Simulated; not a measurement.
Results of a calculation; reference values are marked as such.
At III, configuration [Hg] 6p3 (the NIST ground configuration). Code: a radial shooting solver on a logarithmic mesh with Libxc functionals. Model: scalar-relativistic Kohn-Sham, PBE, spin-polarised, spherical densities, finite nucleus; open shells are filled with parallel spins first (spin-orbit coupling, left out, can overturn this in heavy ions); Fermi nuclear charge, rms radius 5.5391 fm.

X-ray form factor f0, the Fourier transform of the density (f0(0) = 83):

| sin(theta)/lambda (1/angstrom) | f0 (electrons) |
|---|---|
| 0.05 | 82.027 |
| 0.1 | 79.383 |
| 0.15 | 75.712 |
| 0.2 | 71.656 |
| 0.25 | 67.633 |
| 0.3 | 63.822 |
| 0.4 | 56.956 |
| 0.5 | 51.022 |
| 0.6 | 45.941 |
| 0.8 | 37.929 |
| 1 | 31.822 |
| 1.25 | 25.774 |
| 1.5 | 21.200 |
| 2 | 15.839 |

Run time: the run behind this took 0.28 s of wall time on one thread (processor not recorded).
